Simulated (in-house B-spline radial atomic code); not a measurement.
The outermost shell (largest non-relativistic mean radius) with and without relativity; Dirac values are averaged over j. Computed with a B-spline radial code for spherical atoms: non-relativistic Hartree-Fock and Dirac-Hartree-Fock, averages of the configuration (point nuclei without relativity, finite nuclei with it).

| ion | configuration | outermost shell | radius non-relativistic (bohr) | radius Dirac (bohr) | radius change (%) | level non-relativistic (eV) | level Dirac (eV) | spin-orbit splitting (eV) |
| --- | --- | --- | --- | --- | --- | --- | --- | --- |
| Fr4+ | [Xe] 4f14 5d10 6s2 6p3 | 6p | 2.0904 | 2.0147 | -3.6196 | -51.073 | -52.601 | 6.1359 |
| Ra4+ | [Xe] 4f14 5d10 6s2 6p4 | 6p | 2.0124 | 1.9393 | -3.6367 | -53.784 | -55.429 | 7.0418 |
| Ac4+ | [Xe] 4f14 5d10 6s2 6p5 | ? | ? | ? | ? | ? | ? | ? |
| Th4+ | [Xe] 4f14 5d10 6s2 6p6 | 6p | 1.8769 | 1.8076 | -3.6923 | -59.266 | -61.178 | 9.0892 |
| Pa4+ | [Rn] 5f1 | 6p | 1.84 | 1.7646 | -4.0965 | -60.596 | -62.997 | 9.8771 |
| U4+ | [Rn] 5f2 | 6p | 1.8063 | 1.7257 | -4.4631 | -61.837 | -64.694 | 10.684 |
| Np4+ | [Rn] 5f3 | ? | ? | ? | ? | ? | ? | ? |
| Pu4+ | [Rn] 5f4 | 6p | 1.7464 | 1.6568 | -5.1298 | -64.112 | -67.832 | 12.378 |
| Am4+ | [Rn] 5f5 | ? | ? | ? | ? | ? | ? | ? |
| Cm4+ | [Rn] 5f6 | 6p | 1.6942 | 1.5968 | -5.7486 | -66.177 | -70.741 | 14.204 |
| Bk4+ | [Rn] 5f7 | 6p | 1.6703 | 1.5693 | -6.0485 | -67.147 | -72.138 | 15.176 |

Q: Fill in the row of Ac4+.

A: outermost shell: 6p; radius non-relativistic (bohr): 1.9413; radius Dirac (bohr): 1.8702; radius change (%): -3.6624; level non-relativistic (eV): -56.515; level Dirac (eV): -58.287; spin-orbit splitting (eV): 8.0246.

Q: Fill in the row of Np4+.

A: outermost shell: 6p; radius non-relativistic (bohr): 1.7752; radius Dirac (bohr): 1.6899; radius change (%): -4.8048; level non-relativistic (eV): -63.005; level Dirac (eV): -66.298; spin-orbit splitting (eV): 11.517.

Q: Fill in the row of Am4+.

A: outermost shell: 6p; radius non-relativistic (bohr): 1.7195; radius Dirac (bohr): 1.6259; radius change (%): -5.4432; level non-relativistic (eV): -65.167; level Dirac (eV): -69.309; spin-orbit splitting (eV): 13.272.

Q: Which member changes most?

A: Berkelium (Bk4+): its 6p shell contracts by 6.0 %.

Cost: 22 timed runs behind this needed 0.09 to 2.2 s of wall time each (median 0.74 s), on one thread (processor not recorded).
